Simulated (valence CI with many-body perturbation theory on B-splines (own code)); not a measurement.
# Level structure of Hs CII

Calculated by configuration interaction combined with many-body perturbation theory (CI+MBPT): five valence electrons over a frozen Dirac-Fock core [He], a basis of 11 s, 11 p, 10 d, 8 f, 5 g, 2 h functions for each j, with the one-electron correlation potential Σ1, the two-electron term Σ2, the three-electron term Σ3, Breit, model QED; selected CI, second order for the rest, scaled by the run's own slope (own B-spline code, finite nucleus).

No measured spectrum was set against this ion. As an estimate, large intervals hold to a few tenths of a per cent, small ones and those within an open d or f shell to about a per cent. Among the levels kept, up to 5000 cm⁻¹ of a level comes from second order outside the variational space, and about a tenth of that is noise between levels of different J, which matters for small intervals.

Levels 46 to 90 of 107, with energies above the lowest level, (2s^2 2p1/2^2 2p3/2) J=3/2. "Leading %" is the weight of the configuration and term that name the level; weights of strongly mixed levels are sums over their largest components and can fall short, so below about 35 % the name and the second component can differ from the true leading terms, or belong to a minority configuration. In the jj column 3d3/2^4 stands for four electrons in 3d with j = 3/2. Lifetimes count E1, E2, E3, M1 and M2 decay at the calculated energies, and are blank where another channel may lead or the interval is too uncertain; long ones can be off by a factor of two.

```tsv
No.	Configuration	Term	J	E (eV)	Leading %	Lifetime	Leading jj	Second component
46	2s2 2p2 3p	2D°	3/2	29936	52	8.39 fs	2s^2 2p1/2 2p3/2 3p3/2 (100 %)	21 % 2s2 2p2 3p 2P°
47	2s2 2p2 3p	2F°	7/2	29936	66	8.38 fs	2s^2 2p1/2 2p3/2 3p3/2 (100 %)	34 % 2s2 2p2 3p 4D°
48	2s2 2p2 3p	4S°	3/2	29984	36	8.83 fs	2s^2 2p1/2 2p3/2 3p3/2 (100 %)	29 % 2s2 2p2 3p 2D°
49	2s2 2p2 3p	2D°	5/2	29988	68	8.43 fs	2s^2 2p1/2 2p3/2 3p3/2 (100 %)	14 % 2s2 2p2 3p 2F°
50	2s2 2p2 3p	2P°	1/2	30035	88	6.97 fs	2s^2 2p1/2 2p3/2 3p3/2 (100 %)	8 % 2s2 2p2 3p 4D°
51	2s2 2p2 3d	4F	5/2	30092	48	1.12 fs	2s^2 2p1/2 2p3/2 3d3/2 (100 %)	42 % 2s2 2p2 3d 2F
52	2s2 2p2 3d	4F	3/2	30097	43	316 as	2s^2 2p1/2 2p3/2 3d3/2 (100 %)	26 % 2s2 2p2 3d 2P
53	2s2 2p2 3d	2G	7/2	30106	58	2.36 fs	2s^2 2p1/2 2p3/2 3d3/2 (100 %)	25 % 2s2 2p2 3d 2F
54	2s2 2p2 3d	4D	1/2	30112	74	450 as	2s^2 2p1/2 2p3/2 3d3/2 (100 %)	17 % 2s2 2p2 3d 2P
55	2s2 2p2 3d	2D	5/2	30126	39	92.2 as	2s^2 2p1/2 2p3/2 3d3/2 (100 %)	26 % 2s2 2p2 3d 2F
56	2s2 2p2 3d	2D	3/2	30131	48	96.9 as	2s^2 2p1/2 2p3/2 3d3/2 (100 %)	19 % 2s2 2p2 3d 2P
57	2s2 2p2 3d	2P	1/2	30151	40	95.8 as	2s^2 2p1/2 2p3/2 3d3/2 (100 %)	27 % 2s2 2p2 3d 4P
58	2s 2p3 3p	4D	7/2	30488	51	9.22 fs	2s 2p1/2^2 2p3/2 3p3/2 (99 %)	23 % 2s 2p3 3p 6P
59	2s 2p3 3p	2P	3/2	30511	33	1.06 fs	2s 2p1/2^2 2p3/2 3p3/2 (99 %)	27 % 2s 2p3 3p 4P
60	2s 2p3 3p	4P	5/2	30541	39	1.12 fs	2s 2p1/2^2 2p3/2 3p3/2 (99 %)	20 % 2s 2p3 3p 2D
61	2s 2p3 3p	2P	1/2	30553	42	650 as	2s 2p1/2^2 2p3/2 3p3/2 (100 %)	21 % 2s 2p3 3p 4P
62	2s2 2p2 3d	4D	7/2	30639	47	11.7 fs	2s^2 2p1/2 2p3/2 3d5/2 (99 %)	37 % 2s2 2p2 3d 4F
63	2s2 2p2 3d	2G	9/2	30648	66	257 fs	2s^2 2p1/2 2p3/2 3d5/2 (100 %)	34 % 2s2 2p2 3d 4F
64	2s 2p3 3d	4D°	5/2	30654	29	1.05 fs	2s 2p1/2^2 2p3/2 3d3/2 (100 %)	15 % 2s 2p3 3d 6D°
65	2s 2p3 3p	2D	5/2	30656	27	350 as	2s 2p1/2^2 2p3/2 3p3/2 (83 %)	18 % 2s 2p3 3p 4P
66	2s2 2p2 3d	2P	3/2	30659	44	207 as	2s^2 2p1/2 2p3/2 3d5/2 (90 %)	20 % 2s2 2p2 3d 4P
67	2s2 2p2 3d	2F	5/2	30663	42	175 as	2s^2 2p1/2 2p3/2 3d5/2 (98 %)	18 % 2s2 2p2 3d 2D
68	2s 2p3 3d	2F°	7/2	30663	29	1.95 fs	2s 2p1/2^2 2p3/2 3d3/2 (100 %)	21 % 2s 2p3 3d 4F°
69	2s 2p3 3d	4D°	3/2	30667	30	564 as	2s 2p1/2^2 2p3/2 3d3/2 (100 %)	20 % 2s 2p3 3d 6D°
70	2s 2p3 3d	4P°	1/2	30681	46	1.12 fs	2s 2p1/2^2 2p3/2 3d3/2 (100 %)	22 % 2s 2p3 3d 6D°
71	2s2 2p2 3d	2D	5/2	30688	35	104 as	2s^2 2p1/2 2p3/2 3d5/2 (84 %)	34 % 2s2 2p2 3d 4P
72	2s2 2p2 3d	2F	7/2	30688	72	87.8 as	2s^2 2p1/2 2p3/2 3d5/2 (100 %)	15 % 2s2 2p2 3d 4F
73	2s 2p3 3p	4P	1/2	30690	16	336 as	2s 2p1/2^2 2p3/2 3p3/2 (70 %)	14 % 2s 2p3 3p 2S
74	2s 2p3 3p	2P	3/2	30695	31	401 as	2s 2p1/2^2 2p3/2 3p3/2 (80 %)	10 % 2s 2p3 3p 4D
75	2s2 2p2 3d	2D	3/2	30712	51	142 as	2s^2 2p1/2 2p3/2 3d5/2 (90 %)	26 % 2s2 2p2 3d 2P
76	2s2 2p2 3d	2P	1/2	30724	38	173 as	2s^2 2p1/2 2p3/2 3d5/2 (70 %)	27 % 2s2 2p2 3d 2S
77	2s 2p3 3d	2D°	3/2	30814	41	480 as	2s 2p1/2^2 2p3/2 3d3/2 (100 %)	17 % 2s 2p3 3d 4D°
78	2s 2p3 3d	2F°	5/2	30817	38	733 as	2s 2p1/2^2 2p3/2 3d3/2 (100 %)	20 % 2s 2p3 3d 4G°
79	2s 2p3 3d	2P°	1/2	30835	43	451 as	2s 2p1/2^2 2p3/2 3d3/2 (100 %)	43 % 2s 2p3 3d 4D°
80	2s2 2p2 5s	4P	1/2	31011	45	1.47 fs	2s^2 2p1/2^2 5s (100 %)	33 % 2s2 2p2 5s 2S
81	2s2 2p2 5p	2P°	1/2	31047	48	1.94 fs	2s^2 2p1/2^2 5p1/2 (100 %)	37 % 2s2 2p2 5p 4D°
82	2s 2p3 3d	4F°	9/2	31189	52	305 fs	2s 2p1/2^2 2p3/2 3d5/2 (100 %)	23 % 2s 2p3 3d 6D°
83	2s 2p3 3d	2D°	5/2	31228	29	155 as	2s 2p1/2^2 2p3/2 3d5/2 (100 %)	16 % 2s 2p3 3d 4P°
84	2s 2p3 3d	4D°	7/2	31232	42	105 as	2s 2p1/2^2 2p3/2 3d5/2 (100 %)	26 % 2s 2p3 3d 2F°
85	2s 2p3 3d	2D°	3/2	31249	31	161 as	2s 2p1/2^2 2p3/2 3d5/2 (100 %)	19 % 2s 2p3 3d 4D°
86	2s 2p3 3d	2P°	1/2	31279	51	128 as	2s 2p1/2^2 2p3/2 3d5/2 (100 %)	22 % 2s 2p3 3d 4D°
87	2s 2p3 3d	2F°	7/2	31365	37	349 as	2s 2p1/2^2 2p3/2 3d5/2 (100 %)	22 % 2s 2p3 3d 4D°
88	2s 2p3 3d	2D°	5/2	31388	42	92.2 as	2s 2p1/2^2 2p3/2 3d5/2 (100 %)	11 % 2s 2p3 3d 4D°
89	2s 2p3 3d	2P°	3/2	31395	34	130 as	2s 2p1/2^2 2p3/2 3d5/2 (100 %)	17 % 2s 2p3 3d 2D°
90	2s2 2p2 5p	2P°	3/2	31602	37	5.90 fs	2s^2 2p1/2^2 5p3/2 (100 %)	19 % 2s2 2p2 5p 4D°
```

The run behind this took 81 s on one thread of Arm Neoverse V1. The host was shared with other jobs, which can slow a run.
